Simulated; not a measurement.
A set of 12 reactions (redistribution), with CCSD(T)/CBS values in kJ/mol:

```
                                                                                   reaction     ΔE
                     `ClBB[SeH]` + `C=[C](F)[AlH][OH]` → `[OH][AlH][BH][SeH]` + `C=C(F)BCl`  -17.1
                                      `NBO[SiH2]Cl` + `NCC1BC1` → `NBC1BC1` + `NCO[SiH2]Cl`  108.0
              `C#[C][GeH2][CH3]` + `[NH2][GaH][SiH3]` → `C#[C][GeH2][GaH][NH2]` + `C[SiH3]`  -27.4
            `[OH][Ge]([Cl])([Cl])[Cl]` + `FBO[SiH3]` → `[Cl][GeH]([Cl])[Cl]` + `O[SiH2]OBF`  -75.4
  `[AlH2][O][SiH2][AlH2]` + `F[SiH](S)[GeH3]` → `[AlH2][O][SiH2]S` + `F[SiH]([AlH2])[GeH3]`  -11.1
`C[SiH2]N[SiH2]Cl` + `[CH3][Al]([SiH3])[Cl]` → `[SiH3]N[SiH2]Cl` + `C[SiH2][Al]([CH3])[Cl]`   13.5
          `O/C=N/[SiH2]Cl` + `[BH2][AlH][CH2][SiH3]` → `[SiH3][CH2][AlH][SiH2]Cl` + `BN=CO`  -71.4
  `[F][Ge][Cl]` + `[NH]=[V]([NH2])([NH2])[F]` → `[NH2][Ge][Cl]` + `[NH]=[V]([NH2])([F])[F]`  -31.3
           `C[CH2][AlH][SH]` + `F[SiH2]C(F)[SiH3]` → `F[CH]([SiH3])[AlH][SH]` + `CC[SiH2]F`  -13.6
          `[CH3][AlH][TeH]` + `C[SiH2]C[SiH2]F` → `[CH3][AlH][CH2][SiH2]F` + `C[SiH2][TeH]`   55.2
          `[Cl][GeH2][SeH]` + `OC(F)([SiH3])CF` → `OC(F)([SiH3])[SeH]` + `F[CH2][GeH2][Cl]`  115.0
        `O[SiH](F)[O][GeH3]` + `CO[SiH2]O[SiH3]` → `CO[SiH2]O[SiH](O)F` + `[SiH3][O][GeH3]`    0.8
```

Calculated with an electronic-structure code (gas phase, PBE0-D4/def2-TZVP geometries, no zero-point term in ΔE). CCSD(T)/CBS is the MP2 limit (def2-TZVPP, def2-QZVPP) plus CCSD(T) − MP2 in def2-TZVPP, frozen cores. This one scheme is used for every species. DFT in def2-TZVPP. B3LYP here is the variant with VWN-RPA as its local correlation; programs differ in this. Elements past krypton have def2 core potentials. For Ga, Ge, Se, Te, V outer-core shells are correlated without core-valence functions, which leaves a few kJ/mol of doubt a bond. Scalar relativity is left out up to krypton. Each species was taken in one conformer, which may not be the lowest. Close contacts that the SMILES don't draw, and that count in the energies: Cl···Al 2.50 Å in `[SiH3][CH2][AlH][SiH2]Cl`.

Question: Give the mean, mean absolute and largest difference (level minus CCSD(T)/CBS, kJ/mol) for: r2SCAN-D4, ωB97X-V, ωB97M-V, PBE, r2SCAN, B3LYP, MP2/def2-TZVPP, SCS-MP2/def2-TZVPP, CCSD/def2-TZVPP, HF/def2-QZVPP, SCS-MP2/def2-QZVPP, HF/CBS(def2), MP2/CBS(def2), CCSD/CBS(def2). (Estimate.)

Answer: The calculation gave: 
| level | mean | mean absolute | largest |
| --- | --- | --- | --- |
| r2SCAN-D4 | -2.9 | 3.6 | -17.7 |
| ωB97X-V | 0.0 | 2.2 | -7.1 |
| ωB97M-V | -1.1 | 2.3 | -8.7 |
| PBE | -4.9 | 6.2 | -29.5 |
| r2SCAN | -2.9 | 3.5 | -16.6 |
| B3LYP | -1.3 | 2.6 | -5.8 |
| MP2/def2-TZVPP | 0.2 | 1.3 | 4.6 |
| SCS-MP2/def2-TZVPP | 1.1 | 2.3 | 7.5 |
| CCSD/def2-TZVPP | 1.3 | 2.4 | 7.1 |
| HF/def2-QZVPP | 6.6 | 9.4 | 45.2 |
| SCS-MP2/def2-QZVPP | 1.1 | 2.0 | 8.7 |
| HF/CBS(def2) | 6.6 | 9.4 | 45.4 |
| MP2/CBS(def2) | -0.1 | 0.9 | -3.3 |
| CCSD/CBS(def2) | 1.0 | 1.9 | 7.7 |

The largest T1 diagnostic in the set is 0.031, for `[NH]=[V]([NH2])([NH2])[F]` (customary mark 0.02).

CCSD(T)/CBS is a level of theory with its own doubt, and the functionals carry their triple-zeta basis error, so these figures describe this set and don't rank the functionals.

Wall times of runs on species here (3 to 14 atoms): PBE0-D4/def2-TZVPP single point (48 runs), 0.7 to 8.5 s each on 2 to 4 threads, plus one NVIDIA H100 GPU for 2 of the runs; wB97X-V/def2-TZVPP single point (48 runs), 2.1 to 22 s each on 2 to 4 threads, plus one NVIDIA H100 GPU for 2 of the runs; wB97M-V/def2-TZVPP single point (48 runs), 2.7 to 32 s each on 2 to 4 threads, plus one NVIDIA H100 GPU for 2 of the runs; MP2/def2-QZVPP single point (45 runs), 3.2 to 55 s each on 2 to 4 threads, plus one NVIDIA H100 GPU for 2 of the runs; CCSD(T)/def2-QZVPP single point (2 runs), 32 to 43 s each on one NVIDIA H100 GPU, with 2 threads; PBE0-D4/def2-TZVP vibrational analysis (34 runs), 18 s to 6.4 min each on 2 to 4 threads, plus one NVIDIA H100 GPU for one of the runs. They ran on various AMD EPYC, Arm Neoverse and Intel Xeon processors (where recorded). Some hosts and some GPUs were shared, so the times are rough. The program was a development build.
